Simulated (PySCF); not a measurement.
NMR parameters of Ga(SeMe2)H3

Ga(SeMe2)H3, C2H9GaSe, point group C1.

Geometry:
```csv
atom,x (Å),y (Å),z (Å)
Ga1,0.578,0.802,-1.875
Se2,0.478,0.672,0.730
C3,0.944,-1.201,0.915
C4,-1.443,0.486,0.899
H5,0.412,-1.784,0.151
H6,0.696,-1.547,1.926
H7,2.026,-1.277,0.749
H8,-1.810,-0.219,0.141
H9,-1.696,0.147,1.912
H10,-1.877,1.478,0.719
H11,2.143,0.706,-2.064
H12,-0.140,2.197,-2.063
H13,-0.280,-0.511,-2.117
```

GIAO calculations in PySCF 2.14.0 with density-fitted response routines on the PBE0-D3(BJ)/def2-SVP structure: isolated species, non-relativistic, equivalent atoms averaged; basis pcSseg-1 (pcSseg-2 on Ga).

Question: Give the isotropic shieldings (ppm) with B3LYP, PBE, PBE0.

Answer: 
```
             atoms                        environment  B3LYP    PBE   PBE0
               Se2         selenium bonded to 2 C, Ga   1704   1676   1781
               Ga1               Ga bonded to Se, 3 H   1481   1446   1512
             C3/C4           carbon bonded to Se, 3 H  157.0  156.9  163.5
       H11/H12/H13      hydrogen on a Ga bonded to Se  27.11  26.72  26.97
H5/H6/H7/H8/H9/H10  hydrogen on a carbon bonded to Se  29.40  29.20  29.29
HOMO–LUMO gap (eV)                                  –   6.88   5.24   7.34
```

Question: And the chemical shifts, against references computed in the same way?

Answer: 
```tsv
atoms	nucleus, reference	B3LYP	PBE	PBE0
Se2	$^{77}$Se, Me2Se	-24	-6	-12
Ga1	$^{71}$Ga, [Ga(H2O)6]3+	318	302	305
C3/C4	$^{13}$C, TMS	22.2	23.1	20.9
H11/H12/H13	$^{1}$H, TMS	4.28	4.48	4.29
H5/H6/H7/H8/H9/H10	$^{1}$H, TMS	1.98	1.99	1.98
```

Question: Which part of the shielding of Se2 depends on the functional?

Answer: Diamagnetic: B3LYP 3000, PBE 2999, PBE0 3000 ppm; paramagnetic: B3LYP -1296, PBE -1324, PBE0 -1219 ppm. The diamagnetic part, set mainly by inner electrons, hardly moves; the paramagnetic part goes with low-lying magnetically allowed excitations and carries the spread.

Question: What couplings does PBE/pcJ-1 (pcSseg-1 on Ga, pcSseg-1 on Se) (without the spin–dipole term) give?

Answer: $^{1}J$(C3,H5) = 138.6, $^{2}J$(H11,H12) = 16.1, $^{2}J$(H5,H6) = -9.9, $^{3}J$(C3,H11) = 4.2, $^{3}J$(C3,H8) = 4.0 Hz (averaged over equivalent pairs; isotopes $^{13}$C, $^{1}$H).

Relativistic effects, spin–orbit coupling among them, are left out; they matter for Ga, Se and for the light atoms bonded to it.

Timing: 4 timed runs behind this (inputs of 13 atoms) took 59 to 89 s of wall time each, on one thread of Intel Xeon at 2.5 GHz. Among them: B3LYP/pcSseg-1 Ga:pcSseg-2 NMR shielding, 59 s; PBE0/pcSseg-1 Ga:pcSseg-2 NMR shielding, 87 s; PBE/pcSseg-1 Ga:pcSseg-2 NMR shielding, 89 s. The times give a sense of scale, and aren't a controlled comparison. The hosts were shared with other jobs, which can slow a run.
